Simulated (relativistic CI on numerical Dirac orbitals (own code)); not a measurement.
**Slater and spin-orbit integrals, Rg LXX**

These numbers are calculated, not measured: Dirac-Coulomb-Breit CI, orbitals from a KLI potential per configuration, QED by a radiative potential, unscaled Slater integrals (own radial code, finite nucleus).

Slater integrals F^k, G^k are unscaled and averaged over j, outside the closed core [Ar] 3d10; ζ comes from projecting the Hamiltonian with its Breit term on Σ l·s of the shell.

- 4s²4p⁶4d⁶: F^2(4d,4d) = 414240, F^4(4d,4d) = 282030, ζ(4d) = 479630 cm⁻¹; <r>(4d) = 0.2388, <r^2>(4d) = 0.06546 (bohr units).
- 4s²4p⁶4d⁵4f: F^2(4d,4d) = 414060, F^4(4d,4d) = 281900, ζ(4d) = 479250, F^2(4d,4f) = 420180, F^4(4d,4f) = 271490, G^1(4d,4f) = 397590, G^3(4d,4f) = 283570, G^5(4d,4f) = 211260, ζ(4f) = 108300 cm⁻¹; <r>(4d) = 0.239, <r^2>(4d) = 0.06553, <r>(4f) = 0.2179, <r^2>(4f) = 0.05345 (bohr units).
- 4s²4p⁵4d⁷: ζ(4p) = 4.547e+06, F^2(4d,4d) = 414210, F^4(4d,4d) = 282000, F^2(4p,4d) = 413570, G^1(4p,4d) = 503980, G^3(4p,4d) = 322820, ζ(4d) = 478940 cm⁻¹; <r>(4p) = 0.2356, <r^2>(4p) = 0.06347, <r>(4d) = 0.2388, <r^2>(4d) = 0.06546 (bohr units).

Q: Give the Racah parameters of the d shell in 4s²4p⁶4d⁶.

A: B = F²/49 − 5F⁴/441 = 5256 cm⁻¹ and C = 35F⁴/441 = 22383 cm⁻¹.

Averages of the first 10 configurations, taken without configuration mixing, which lowers the lowest level and can move excited configurations by several eV; other configurations of the list can lie among them:

```json
{"Configuration": "4s²4p⁶4d⁶", "Parity": "even", "States": "210", "Average energy above the lowest level (eV)": "245.0"}
{"Configuration": "4s²4p⁶4d⁵4f", "Parity": "odd", "States": "3528", "Average energy above the lowest level (eV)": "705.6"}
{"Configuration": "4s²4p⁵4d⁷", "Parity": "odd", "States": "720", "Average energy above the lowest level (eV)": "955.0"}
{"Configuration": "4s²4p⁴4d⁸", "Parity": "even", "States": "675", "Average energy above the lowest level (eV)": "1670.7"}
{"Configuration": "4s4p⁶4d⁷", "Parity": "even", "States": "240", "Average energy above the lowest level (eV)": "1755.8"}
{"Configuration": "4s4p⁶4d⁶4f", "Parity": "odd", "States": "5880", "Average energy above the lowest level (eV)": "2212.2"}
{"Configuration": "4p⁶4d⁸", "Parity": "even", "States": "45", "Average energy above the lowest level (eV)": "3275.2"}
{"Configuration": "4s²4p⁶4d⁵5s", "Parity": "even", "States": "504", "Average energy above the lowest level (eV)": "1609.1"}
{"Configuration": "4s4p⁵4d⁸", "Parity": "odd", "States": "540", "Average energy above the lowest level (eV)": "2463.4"}
{"Configuration": "4s²4p⁶4d⁴5s²", "Parity": "even", "States": "210", "Average energy above the lowest level (eV)": "2987.4"}
```

Run time: the run behind this needed 1.7 s of wall time on one thread (processor not recorded).
